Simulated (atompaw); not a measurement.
**Fe PAW (atompaw): all-electron and pseudo phase curves**

* Element: Fe
* Generator: atompaw 4.2.0.5
* Type: PAW
* Functional: PBEsol
* Relativity: scalar-relativistic
* Frozen core: [Ne] 3s2
* Valence charge: 14
* Reference configuration: 3p6 3d6 4s1.75 4p0.25
* Partial waves: 4s (bound): rc 2.05 bohr; 4s channel at 0.05 Ry: rc 2.05 bohr; 3p (bound): rc 1.45 bohr; 4p (bound): rc 2.05 bohr; 3d (bound): rc 2.05 bohr; 3d channel at 0.85 Ry: rc 2.05 bohr
* Local potential: troulliermartins scheme with l = 3 at 1 Ry, radius 1.95 bohr
* Core correction: smooth core density matched at 1.20 bohr
* Augmentation charge: sinc compensation charge, radius 2.00 bohr; PAW radius 2.05 bohr; waves and projectors: custom rrkj vanderbiltortho

The phase is arctan(r·u′/u) with u = r·R(r), unwrapped; energies in Ry, scanned from -6 to 5 Ry. A pole is an energy at which the radial function vanishes at the test radius. The pseudo phase is shifted by a multiple of π to meet the all-electron one at the reference energy, and phase errors are pseudo minus all-electron; the curves can meet again beyond the range given. Levels narrower than the energy grid can be missing from the lists of poles.

Problem. For each channel, where are the poles, and over which energies does the pseudopotential scatter like the atom?

Solution.

| channel | radius (bohr) | reference energy (Ry) | poles, all-electron | poles, pseudo | unbroken range about the reference energy with phases within 0.05 rad | phase error 1 Ry above the reference energy (rad) |
| --- | --- | --- | --- | --- | --- | --- |
| s | 2.06 | -0.41 | 4.08 | -1.14, 4.13 | above -1.1 | +0.000 |
| p | 2.06 | -0.11 | -4.34 | -4.34 | the whole range | -0.002 |
| d | 2.06 | -0.59 | -0.23 | -0.23 | below 2.3 | -0.000 |

Note: ghost state, extra bound levels that the all-electron valence spectrum of the same l lacks: s at -15.7 eV. A true bound ghost makes a file unfit for plane-wave use.

Phases in the d channel:

| E (Ry) | all-electron | pseudo |
| --- | --- | --- |
| -6.00 | 1.375 | 1.371 |
| -5.52 | 1.367 | 1.362 |
| -5.04 | 1.357 | 1.353 |
| -4.56 | 1.346 | 1.342 |
| -4.08 | 1.333 | 1.329 |
| -3.60 | 1.317 | 1.312 |
| -3.12 | 1.297 | 1.292 |
| -2.64 | 1.269 | 1.265 |
| -2.16 | 1.229 | 1.225 |
| -1.68 | 1.159 | 1.155 |
| -1.20 | 0.980 | 0.976 |
| -0.72 | -0.346 | -0.348 |
| -0.24 | -1.567 | -1.568 |
| 0.24 | -1.755 | -1.756 |
| 0.72 | -1.859 | -1.859 |
| 1.20 | -1.959 | -1.959 |
| 1.68 | -2.092 | -2.097 |
| 2.16 | -2.311 | -2.339 |
| 2.64 | -2.736 | -2.853 |
| 3.12 | -3.428 | -3.656 |
| 3.60 | -3.985 | -4.168 |
| 4.08 | -4.272 | -4.405 |
| 4.56 | -4.425 | -4.532 |

Cost: the atompaw run behind this took 7.3 s (wall time) on one thread (processor not recorded).
